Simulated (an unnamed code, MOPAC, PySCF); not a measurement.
Complex: PH3 (SMILES P) (first 4 atoms) with HI (SMILES I); geometry from B3LYP-D3(BJ)/def2-TZVP, rigid monomers moved along the line of their centres of mass till P1···H6 is 2.32 Å.
(charge 0, multiplicity 1):
```xyz
6

P     -0.49586    -0.55325     0.41387
H     -1.84811    -0.66958     0.01013
H     -0.16150     0.39960    -0.57889
H     -0.05445    -1.66632    -0.34206
I      0.48678    -0.05975     4.21109
H      0.08594    -0.26410     2.64371
```

Interaction energies are E(AB) − E(A) − E(B) at the monomers' geometry in the complex; basis-set methods are counterpoise corrected.

Correlated levels freeze the cores. Filled d and f shells under p-block atoms count as core. The state reached by PM7 isn't checked; PM7 holds dispersion and hydrogen-bond terms.

Programs: the unnamed code with Gaussian orbitals; MOPAC for PM7 (differences of heats of formation); PySCF for the dispersion terms. Values without a source in brackets are computed. In def2 rows elements past Kr take small-core potentials, without spin–orbit coupling.

**Question.** One of these levels gives -4.8 kJ/mol for the interaction energy. Name it.
A. r2SCAN-D3(BJ)/def2-TZVPPD
B. PM7
C. MP2/def2-TZVPPD
D. HF/def2-QZVPPD

**Answer.** C, MP2/def2-TZVPPD. The others give 6.4 (PM7), 12.6 (HF/def2-QZVPPD), -10.2 (r2SCAN-D3(BJ)/def2-TZVPPD)
